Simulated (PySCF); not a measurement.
PySCF input for GaGeH5, SMILES [GaH2][GeH3], M06-2X/def2-TZVPD. Geometry optimised at ωB97X-D3(BJ)/def2-TZVP.

```python
import numpy as np
from pyscf import gto, scf, dft, lo
from pyscf.data import radii
from pyscf.prop.polarizability import rks as pol

mol = gto.M(
    atom='''
    Ga   -1.21430645   -0.11249738   -0.27012559
    Ge    1.14266988    0.10302424    0.25322983
    H     1.98693344   -1.08912564   -0.22112114
    H     1.72214912    1.36859976   -0.40193822
    H     1.35605463    0.24935356    1.76921063
    H    -2.22095813    0.98317671    0.22593593
    H    -1.76611519   -1.32136149   -1.10154848
    ''',
    basis='def2-TZVPD',
    charge=0,
    spin=0,
    max_memory=1600,
    verbose=4,
)
mf = dft.RKS(mol, xc='m06-2x').density_fit(auxbasis='def2-universal-jkfit')
mf.grids.level = 4
mf.conv_tol = 1e-10
mf.max_cycle = 100
mf.kernel()
mf.analyze()

# [left out here: the lines that compute and print the populations, bond orders and multipoles]
```

Program output:

```
PySCF version 2.14.0

[INPUT] verbose = 4
[INPUT] num. atoms = 7
[INPUT] num. electrons = 68
[INPUT] charge = 0
[INPUT] spin (= nelec alpha-beta = 2S) = 0
[INPUT] symmetry False subgroup None
[INPUT] Mole.unit = angstrom
[INPUT] Symbol           X                Y                Z      unit          X                Y                Z       unit  Magmom
[INPUT]  1 Ga    -1.214306450000  -0.112497380000  -0.270125590000 AA   -2.294706621793  -0.212589237931  -0.510463384337 Bohr   0.0
[INPUT]  2 Ge     1.142669880000   0.103024240000   0.253229830000 AA    2.159333123990   0.194687597791   0.478535025270 Bohr   0.0
[INPUT]  3 H      1.986933440000  -1.089125640000  -0.221121140000 AA    3.754760029340  -2.058149174842  -0.417858394952 Bohr   0.0
[INPUT]  4 H      1.722149120000   1.368599760000  -0.401938220000 AA    3.254390182461   2.586278720545  -0.759553154795 Bohr   0.0
[INPUT]  5 H      1.356054630000   0.249353560000   1.769210630000 AA    2.562571860648   0.471209936585   3.343323547369 Bohr   0.0
[INPUT]  6 H     -2.220958130000   0.983176710000   0.225935930000 AA   -4.197002599826   1.857934713951   0.426957029399 Bohr   0.0
[INPUT]  7 H     -1.766115190000  -1.321361490000  -1.101548480000 AA   -3.337474013534  -2.497011327647  -2.081624940131 Bohr   0.0

nuclear repulsion = 296.666044566306
number of shells = 61
number of NR pGTOs = 267
number of NR cGTOs = 153
basis = def2-TZVPD
ecp = {}


[settings echo left out]
init E= -4003.52944956908
  HOMO = -0.265754551986035  LUMO = -0.0673259573370668  gap/eV = 5.39952
cycle= 1 E= -4004.78820347511  delta_E= -1.26  |g|= 0.56  |ddm|= 2.06
  HOMO = -0.333649412815762  LUMO = -0.077987480546132  gap/eV = 6.95692
cycle= 2 E= -4004.79267988669  delta_E= -0.00448  |g|= 0.591  |ddm|= 0.768
  HOMO = -0.315284309979846  LUMO = -0.0606862473220602  gap/eV = 6.92797
cycle= 3 E= -4004.81746171876  delta_E= -0.0248  |g|= 0.0285  |ddm|= 0.307
  HOMO = -0.312839522424617  LUMO = -0.0564105648322508  gap/eV = 6.97779
cycle= 4 E= -4004.81759316411  delta_E= -0.000131  |g|= 0.017  |ddm|= 0.0437
  HOMO = -0.313326324949061  LUMO = -0.05627152036526  gap/eV = 6.99482
cycle= 5 E= -4004.81762211387  delta_E= -2.89e-05  |g|= 0.00346  |ddm|= 0.0163
  HOMO = -0.313655755921464  LUMO = -0.0568330942544835  gap/eV = 6.98850
cycle= 6 E= -4004.81762430518  delta_E= -2.19e-06  |g|= 0.000738  |ddm|= 0.00474
  HOMO = -0.313530480508394  LUMO = -0.0566834286583777  gap/eV = 6.98916
cycle= 7 E= -4004.81762446445  delta_E= -1.59e-07  |g|= 0.000133  |ddm|= 0.00111
  HOMO = -0.313549748009962  LUMO = -0.0566880250393185  gap/eV = 6.98956
cycle= 8 E= -4004.81762447151  delta_E= -7.05e-09  |g|= 2.13e-05  |ddm|= 0.000252
  HOMO = -0.313547280566929  LUMO = -0.0566868963386478  gap/eV = 6.98953
cycle= 9 E= -4004.81762447177  delta_E= -2.62e-10  |g|= 5.09e-06  |ddm|= 6.56e-05
  HOMO = -0.313548023551054  LUMO = -0.0566867171948724  gap/eV = 6.98955
cycle= 10 E= -4004.81762447178  delta_E= -6.37e-12  |g|= 1.37e-06  |ddm|= 9.16e-06
  HOMO = -0.313547677754793  LUMO = -0.0566866161406487  gap/eV = 6.98955
Extra cycle  E= -4004.81762447178  delta_E= -7.28e-12  |g|= 1.24e-06  |ddm|= 3.57e-06
converged SCF energy = -4004.81762447178
**** SCF Summaries ****
Total Energy =                       -4004.817624471782437
Nuclear Repulsion Energy =             296.666044566305686
One-electron Energy =                -6175.100268403315567
Two-electron Energy =                 1873.616599365227557
Two-electron Coulomb Energy =         2029.664851410230540
DFT Exchange-Correlation Energy =     -156.048252045002926
HOMO-LUMO gap [eV] =                     6.989545501089471
**** MO energy ****
MO #1   energy= -401.00165243382   occ= 2
MO #2   energy= -374.75767442656   occ= 2
MO #3   energy= -50.5141094559034  occ= 2
MO #4   energy= -46.6357783372687  occ= 2
MO #5   energy= -45.0375215385383  occ= 2
MO #6   energy= -45.0373974708714  occ= 2
MO #7   energy= -45.0373194599702  occ= 2
MO #8   energy= -41.3917010234681  occ= 2
MO #9   energy= -41.3882946839459  occ= 2
MO #10  energy= -41.3879349717444  occ= 2
MO #11  energy= -6.48219452895662  occ= 2
MO #12  energy= -5.76330228407595  occ= 2
MO #13  energy= -4.64543904940016  occ= 2
MO #14  energy= -4.6454064565668   occ= 2
MO #15  energy= -4.64520920581569  occ= 2
MO #16  energy= -4.04155967036218  occ= 2
MO #17  energy= -4.03216987339379  occ= 2
MO #18  energy= -4.03120822235924  occ= 2
MO #19  energy= -1.38334295872009  occ= 2
MO #20  energy= -1.38325030521651  occ= 2
MO #21  energy= -1.38209323133382  occ= 2
MO #22  energy= -1.38065706168221  occ= 2
MO #23  energy= -1.38064508276984  occ= 2
MO #24  energy= -1.00669208897375  occ= 2
MO #25  energy= -1.00276555618448  occ= 2
MO #26  energy= -1.00157803182376  occ= 2
MO #27  energy= -0.995632301576768 occ= 2
MO #28  energy= -0.994306363085298 occ= 2
MO #29  energy= -0.616018532857943 occ= 2
MO #30  energy= -0.493327113081283 occ= 2
MO #31  energy= -0.396020398452327 occ= 2
[...]
MO #135 energy= 2.56415509399387   occ= 0
MO #136 energy= 2.73748108840065   occ= 0
MO #137 energy= 2.786584958074     occ= 0
MO #138 energy= 2.79858160825443   occ= 0
MO #139 energy= 2.81828068371395   occ= 0
MO #140 energy= 2.88817021977748   occ= 0
MO #141 energy= 2.93691015954312   occ= 0
MO #142 energy= 2.95093367950152   occ= 0
MO #143 energy= 2.98188340798805   occ= 0
MO #144 energy= 3.04127131712847   occ= 0
MO #145 energy= 3.07549356692458   occ= 0
MO #146 energy= 3.36396438333315   occ= 0
MO #147 energy= 3.75189896694412   occ= 0
MO #148 energy= 3.78347165775907   occ= 0
MO #149 energy= 4.46798545078262   occ= 0
MO #150 energy= 4.49489458331774   occ= 0
MO #151 energy= 4.50097005698232   occ= 0
MO #152 energy= 5.13983889191679   occ= 0
MO #153 energy= 5.74822175631584   occ= 0
 ** Mulliken pop on meta-lowdin orthogonal AOs  **
 ** Mulliken pop  **
pop of  0 Ga 1s           1.99997
pop of  0 Ga 2s           1.99961
pop of  0 Ga 3s           1.99787
pop of  0 Ga 4s           1.10447
pop of  0 Ga 5s           0.00298
pop of  0 Ga 6s           0.00123
pop of  0 Ga 7s           0.00041
pop of  0 Ga 2px          1.99996
pop of  0 Ga 2py          1.99996
pop of  0 Ga 2pz          1.99996
pop of  0 Ga 3px          1.99989
pop of  0 Ga 3py          1.99988
pop of  0 Ga 3pz          1.99984
pop of  0 Ga 4px          0.76192
pop of  0 Ga 4py          0.60571
pop of  0 Ga 4pz          0.24596
pop of  0 Ga 5px          0.00762
pop of  0 Ga 5py          0.00572
pop of  0 Ga 5pz          0.00263
pop of  0 Ga 6px          0.00045
pop of  0 Ga 6py          0.00031
pop of  0 Ga 6pz          0.00019
pop of  0 Ga 3dxy         1.99917
pop of  0 Ga 3dyz         1.99901
pop of  0 Ga 3dz^2        1.99954
pop of  0 Ga 3dxz         1.99958
pop of  0 Ga 3dx2-y2      1.99958
pop of  0 Ga 4dxy         0.00131
pop of  0 Ga 4dyz         0.00079
pop of  0 Ga 4dz^2        0.00034
pop of  0 Ga 4dxz         0.00062
pop of  0 Ga 4dx2-y2      0.00201
pop of  0 Ga 5dxy         0.00037
pop of  0 Ga 5dyz         0.00049
pop of  0 Ga 5dz^2        0.00029
pop of  0 Ga 5dxz         0.00043
pop of  0 Ga 5dx2-y2      0.00177
pop of  0 Ga 6dxy         0.00038
pop of  0 Ga 6dyz         0.00015
pop of  0 Ga 6dz^2        0.00003
pop of  0 Ga 6dxz         0.00023
pop of  0 Ga 6dx2-y2      0.00012
pop of  0 Ga 7dxy         0.00019
pop of  0 Ga 7dyz         0.00009
pop of  0 Ga 7dz^2        0.00003
pop of  0 Ga 7dxz         0.00020
pop of  0 Ga 7dx2-y2      0.00008
pop of  0 Ga 4f-3         0.00014
pop of  0 Ga 4f-2         0.00014
pop of  0 Ga 4f-1         0.00003
pop of  0 Ga 4f+0         0.00006
pop of  0 Ga 4f+1         0.00008
pop of  0 Ga 4f+2         0.00013
pop of  0 Ga 4f+3         0.00051
pop of  1 Ge 1s           1.99998
pop of  1 Ge 2s           1.99964
pop of  1 Ge 3s           1.99867
pop of  1 Ge 4s           1.12098
pop of  1 Ge 5s           0.00124
pop of  1 Ge 6s           0.00247
pop of  1 Ge 7s           0.00049
pop of  1 Ge 2px          1.99996
pop of  1 Ge 2py          1.99996
pop of  1 Ge 2pz          1.99996
pop of  1 Ge 3px          1.99985
pop of  1 Ge 3py          1.99985
pop of  1 Ge 3pz          1.99985
pop of  1 Ge 4px          0.98086
pop of  1 Ge 4py          0.86358
pop of  1 Ge 4pz          0.87078
pop of  1 Ge 5px          0.00266
pop of  1 Ge 5py          0.00372
pop of  1 Ge 5pz          0.00337
pop of  1 Ge 6px          0.00028
pop of  1 Ge 6py          0.00024
pop of  1 Ge 6pz          0.00021
pop of  1 Ge 3dxy         1.99967
pop of  1 Ge 3dyz         1.99978
pop of  1 Ge 3dz^2        1.99963
pop of  1 Ge 3dxz         1.99981
pop of  1 Ge 3dx2-y2      1.99981
pop of  1 Ge 4dxy         0.00181
pop of  1 Ge 4dyz         0.00215
pop of  1 Ge 4dz^2        0.00346
pop of  1 Ge 4dxz         0.00059
pop of  1 Ge 4dx2-y2      0.00252
pop of  1 Ge 5dxy         0.00033
pop of  1 Ge 5dyz         0.00096
pop of  1 Ge 5dz^2        0.00120
pop of  1 Ge 5dxz         0.00043
pop of  1 Ge 5dx2-y2      0.00205
pop of  1 Ge 6dxy         0.00056
pop of  1 Ge 6dyz         0.00009
pop of  1 Ge 6dz^2        0.00031
pop of  1 Ge 6dxz         0.00026
pop of  1 Ge 6dx2-y2      0.00013
pop of  1 Ge 7dxy         0.00026
pop of  1 Ge 7dyz         0.00004
pop of  1 Ge 7dz^2        0.00005
pop of  1 Ge 7dxz         0.00012
pop of  1 Ge 7dx2-y2      0.00012
pop of  1 Ge 4f-3         0.00010
pop of  1 Ge 4f-2         0.00002
pop of  1 Ge 4f-1         0.00005
pop of  1 Ge 4f+0         0.00071
pop of  1 Ge 4f+1         0.00005
pop of  1 Ge 4f+2         0.00006
pop of  1 Ge 4f+3         0.00056
pop of  2 H 1s            1.06481
pop of  2 H 2s            0.00217
pop of  2 H 3s            0.00034
pop of  2 H 2px           0.00090
pop of  2 H 2py           0.00133
pop of  2 H 2pz           0.00045
pop of  2 H 3px           0.00062
pop of  2 H 3py           0.00056
pop of  2 H 3pz           0.00075
pop of  3 H 1s            1.05908
pop of  3 H 2s            0.00204
pop of  3 H 3s            0.00035
pop of  3 H 2px           0.00059
pop of  3 H 2py           0.00146
pop of  3 H 2pz           0.00050
pop of  3 H 3px           0.00066
pop of  3 H 3py           0.00043
pop of  3 H 3pz           0.00062
pop of  4 H 1s            1.05986
pop of  4 H 2s            0.00207
pop of  4 H 3s            0.00035
pop of  4 H 2px           0.00031
pop of  4 H 2py           0.00028
pop of  4 H 2pz           0.00198
pop of  4 H 3px           0.00081
pop of  4 H 3py           0.00069
pop of  4 H 3pz           0.00025
pop of  5 H 1s            1.08788
pop of  5 H 2s            0.00101
pop of  5 H 3s            0.00039
pop of  5 H 2px           0.00113
pop of  5 H 2py           0.00119
pop of  5 H 2pz           0.00031
pop of  5 H 3px           0.00054
pop of  5 H 3py           0.00035
pop of  5 H 3pz           0.00023
pop of  6 H 1s            1.08688
pop of  6 H 2s            0.00100
pop of  6 H 3s            0.00038
pop of  6 H 2px           0.00061
pop of  6 H 2py           0.00138
pop of  6 H 2pz           0.00063
pop of  6 H 3px           0.00083
pop of  6 H 3py           0.00022
pop of  6 H 3pz           0.00002
 [note: PySCF takes these on meta-Lowdin orbitals]
 ** Mulliken atomic charges  **
charge of    0Ga =      0.25554
charge of    1Ge =      0.13371
charge of    2H =     -0.07192
charge of    3H =     -0.06574
charge of    4H =     -0.06661
charge of    5H =     -0.09304
charge of    6H =     -0.09195
Dipole moment(X, Y, Z, Debye): -0.24031, -0.06665, -0.06804
Mulliken charges [ 0.6929 -0.6156  0.1273  0.1075  0.1097 -0.2057 -0.2162] spin [0. 0. 0. 0. 0. 0. 0.]
lowdin charges [ 0.4148  0.4967 -0.1748 -0.1763 -0.176  -0.1918 -0.1927] spin [0. 0. 0. 0. 0. 0. 0.]
meta_lowdin charges [ 0.2555  0.1337 -0.0719 -0.0657 -0.0666 -0.093  -0.092 ] spin [0. 0. 0. 0. 0. 0. 0.]
IAO charges [ 0.4102  0.1743 -0.0953 -0.0896 -0.0904 -0.1549 -0.1543] spin [0. 0. 0. 0. 0. 0. 0.]
bond order Ga1-Ge2: Mayer 0.880, Wiberg (Lowdin) 1.048
bond order Ga1-H3: Mayer -0.002, Wiberg (Lowdin) 0.158
bond order Ge2-H3: Mayer 0.927, Wiberg (Lowdin) 0.984
bond order Ga1-H4: Mayer 0.003, Wiberg (Lowdin) 0.168
bond order Ge2-H4: Mayer 0.917, Wiberg (Lowdin) 0.980
bond order H3-H4: Mayer -0.005, Wiberg (Lowdin) 0.134
bond order Ga1-H5: Mayer 0.002, Wiberg (Lowdin) 0.166
bond order Ge2-H5: Mayer 0.921, Wiberg (Lowdin) 0.980
bond order H3-H5: Mayer -0.005, Wiberg (Lowdin) 0.134
bond order H4-H5: Mayer -0.005, Wiberg (Lowdin) 0.135
bond order Ga1-H6: Mayer 0.919, Wiberg (Lowdin) 0.972
bond order Ge2-H6: Mayer 0.026, Wiberg (Lowdin) 0.159
bond order Ga1-H7: Mayer 0.909, Wiberg (Lowdin) 0.975
bond order Ge2-H7: Mayer 0.032, Wiberg (Lowdin) 0.156
bond order H6-H7: Mayer 0.026, Wiberg (Lowdin) 0.143
dipole / D [-0.2403 -0.0667 -0.068 ] traceless quadrupole (Buckingham) / D A [[-3.6111  0.4828 -1.3367]
 [ 0.4828  0.0211 -3.5507]
 [-1.3367 -3.5507  3.59  ]]
ESP charges [ 0.6677 -0.1319 -0.021  -0.0141 -0.0154 -0.2441 -0.2412]
Isotropic polarizability 67.6592582053
Polarizability anisotropy 23.7877447498
```

Self-consistency was reached.
